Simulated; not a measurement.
Reaction (redistribution): `O[SiH2][SiH](F)S` + `C[SiH](O)O[SiH3]` → `C[SiH](O)O[SiH2]O` + `F[SiH]([SiH3])S`

Isolated molecules relaxed with PBE0-D4/def2-TZVP; ΔE leaves out vibrations. CBS: MP2 limit from def2 TZ/QZ plus the TZ coupled-cluster correction, frozen cores. Functionals use def2-TZVPP. B3LYP here is the variant with VWN-RPA as its local correlation; programs differ in this. One conformer a species, not always the lowest.

| level | ΔE (kJ/mol) | difference from CCSD(T)/CBS |
| --- | --- | --- |
| PBE0-D4 | -38.4 | -0.1 |
| B3LYP-D4 | -35.9 | 2.4 |
| ωB97M-V | -39.7 | -1.4 |
| PBE | -37.4 | 0.9 |
| r2SCAN | -40.2 | -1.9 |
| PBE0 | -38.2 | 0.1 |
| B3LYP | -35.1 | 3.2 |
| MP2/def2-QZVPP | -37.8 | 0.5 |
| HF/CBS(def2) | -32.4 | 5.9 |
| CCSD/CBS(def2) | -37.3 | 1.0 |
| CCSD(T)/CBS | -38.3 | 0 |

Largest T1 diagnostic among the species: 0.013.

In def2-TZVPP, CCSD(T) changes the Hartree–Fock value by −6.9 kJ/mol (the triples alone add −1.1 kJ/mol) and MP2 changes it by −5.9 kJ/mol.

CCSD(T)/CBS has its own doubt, a few kJ/mol and more with outer-core shells, so smaller differences from it don't rank the levels.

Wall-clock time of a run on species here: PBE0-D4/def2-TZVP vibrational analysis, 2.1 min. It ran on 2 threads of Intel Xeon at 2.8 GHz. Shared host; development build.
